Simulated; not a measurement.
PBE against PBE0 for C2H8Cl2Si2 (SMILES C[Si@H](Cl)C[SiH2]Cl), multiplicity 1. Each level is taken at its own relaxed geometries (where no basis is named, def2-TZVP; DFT functionals carry a dispersion term only where D3 is named).

The structure compared is the lowest at PBE0 among those that both levels reach and that pass the checks made (modes over 15 cm⁻¹, clear bonding, no singlet with degenerate open orbitals and, where defined, T1 under 0.022 for singlets or 0.03 for open shells and <S²> within 0.1 of the pure value). Its geometry at PBE0:

```xyz
14

C     -2.0434    -0.2386     1.3449
Si    -0.3586     0.3669     0.8475
Cl    -0.4877     2.3858     0.4034
C      0.3214    -0.5265    -0.6421
Si     1.8661     0.2114    -1.3758
Cl     2.7361    -1.1478    -2.6642
H     -2.7600    -0.1083     0.5308
H     -2.4084     0.3114     2.2148
H     -2.0034    -1.3008     1.6020
H      0.6020     0.2499     1.9733
H      0.5492    -1.5532    -0.3298
H     -0.4463    -0.5861    -1.4206
H      1.5677     1.4280    -2.1628
H      2.8652     0.5081    -0.3213
```
Charge 0, spin multiplicity 1.

| quantity | PBE | PBE0 | PBE − PBE0 |
|---|---|---|---|
| C[Si@H](Cl)C[SiH2]Cl (C1) above C[Si@H](Cl)C[SiH2]Cl (C1) [another conformation, C–Si–C–Si torsions 35° against 170°] (kcal/mol) | 1.3 | 1.2 | 0.0 |
| C[Si@H](Cl)C[SiH2]Cl (C1) above C[Si@H](Cl)C[SiH2]Cl (C1) [another conformation, C–Si–C–Si torsions 74° against 170°] (kcal/mol) | 0.2 | 0.2 | 0.0 |
| mean Cl–Si bond (Å) | 2.084 | 2.068 | +0.016 |
| mean C–H bond (Å) | 1.101 | 1.094 | +0.007 |
| mean C–Si bond (Å) | 1.874 | 1.862 | +0.012 |
| mean Si–H bond (Å) | 1.492 | 1.482 | +0.010 |
| highest mode (cm⁻¹) | 3064 | 3145 | -81 |
| harmonic zero-point energy (kcal/mol) | 57.03 | 58.76 | -1.73 |

Energy differences are electronic, without zero-point terms. The ab initio and DFT runs are restricted. Only some starts were tried; other isomers or loose complexes may lie lower. Modes are matched by rank, not by symmetry. 

PBE0 is itself an approximate functional, so these are differences between two approximations. Differences are taken before rounding.
Bonds are judged by distance (1.2 times the sum of covalent radii, 1.32 for bridging hydrogen, 1.5 where pieces are held stiffly; atoms across a flat four-ring of two O, N, S or halogen bridges, and doubly bridged s-block atoms, are not joined).
